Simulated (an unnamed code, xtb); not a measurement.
PBE against CCSD(T) for [GeHO]+, multiplicity 1. Each level is taken at its own relaxed geometries (xtb for GFN1-xTB, GFN2-xTB; the unnamed code for the rest; where no basis is named, def2-TZVP; correlated levels with the program's default frozen cores; DFT functionals carry a dispersion term only where D3 is named).

The structure compared is the lowest at CCSD(T) among those that both levels reach and that pass the checks made (modes over 15 cm⁻¹, clear bonding, no singlet with degenerate open orbitals and, where defined, T1 under 0.022 for singlets or 0.03 for open shells and <S²> within 0.1 of the pure value). Its geometry at CCSD(T):

```xyz
3

O     -0.2273    -0.0459     0.0117
Ge     1.4022     0.2832    -0.0727
H     -1.1749    -0.2373     0.0610
```
Charge +1, spin multiplicity 1.

```
quantity                               GFN1-xTB  GFN2-xTB     HF  LDA/6-31G*    PBE    MP2  CCSD(T)  PBE − CCSD(T)
-------------------------------------  --------  --------  -----  ----------  -----  -----  -------  -------------
mean O–Ge bond (Å)                        1.666     1.629  1.645       1.675  1.686  1.663    1.665         +0.021
mean O–H bond (Å)                         0.963     0.978  0.946       0.984  0.976  0.970    0.968         +0.008
highest mode (cm⁻¹)                        3549      3289   4103        3636   3683   3773     3806           -123
harmonic zero-point energy (kcal/mol)      7.27      7.39   7.67        7.06   7.03   7.29     7.24          -0.20
```

The ab initio and DFT runs are restricted. Only some starts were tried; other isomers or loose complexes may lie lower. Modes are matched by rank, not by symmetry. 

CCSD(T) is a level with limits of its own, so these are differences from it and not errors. Atoms up to krypton are treated without relativity. Differences are taken before rounding.
Bonds are judged by distance (1.2 times the sum of covalent radii, 1.32 for bridging hydrogen, 1.5 where pieces are held stiffly; atoms across a flat four-ring of two O, N, S or halogen bridges, and doubly bridged s-block atoms, are not joined).
